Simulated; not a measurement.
**Which is lower?**

Two relaxed structures of CH4BNSi, singlet (PBE0-D4/def2-TZVP; forces vanish, vibrations not checked).

A:

Si1  (-0.557, 1.081, -0.534)
C2  (0.300, -0.367, 0.269)
N3  (1.487, -0.654, 0.642)
B4  (0.588, -1.819, 0.956)
H5  (-1.159, 0.558, -1.783)
H6  (-1.599, 1.518, 0.424)
H7  (0.377, 2.199, -0.834)
H8  (2.368, -0.144, 0.607)
(Å)

B:

Si1  (-0.443, 1.099, -0.422)
C2  (0.431, -0.180, 0.360)
N3  (1.691, -0.783, 0.450)
B4  (0.674, -1.565, 0.919)
H5  (2.633, -0.512, 0.224)
H6  (-1.802, 1.294, 0.128)
H7  (0.308, 2.347, -0.701)
H8  (0.406, -2.606, 1.403)
(Å)

Computed with an electronic-structure code (basis: def2-TZVPP); correlated methods freeze the cores. B3LYP uses VWN-RPA correlation.

Problem. Which structure is lower at CCSD(T), and by how much? (Judge from chemistry; the value comes from the calculation.)

Solution. The calculation gives: B, by 1.514 eV (electronic energy, against the other). By their contacts, A is CH₄BNSi ([SiH3][C]1[B][NH]1) and B is CH₄BNSi ([SiH2][C]1[BH][NH]1).

All methods give the same order:

| method | E(B) − E(A) (eV) |
| --- | --- |
| PBE-D4 | -1.907 |
| r2SCAN-D4 | -1.853 |
| PBE0-D4 | -1.770 |
| B3LYP-D4 | -1.711 |
| wB97M-V | -1.504 |
| HF | -0.980 |
| MP2 | -1.695 |
| CCSD | -1.411 |
| CCSD(T) | -1.514 |

The T1 diagnostic stays at or below 0.019. The restricted Hartree–Fock reference is unstable towards an unrestricted one at one or more of these structures.

Labels in which every atom is bracketed show which atoms are joined, not bond orders.

For scale, one of the runs: CCSD(T)/def2-TZVPP, 191 basis functions, launched by `dft run in.yaml --threads 2 --pin off --events-out ev --progress --plain --max-ram 4352MiB`. The run took 43 s on 2 CPU threads of an Arm Neoverse V2 (shared host), with 2 GiB of host memory at its peak.
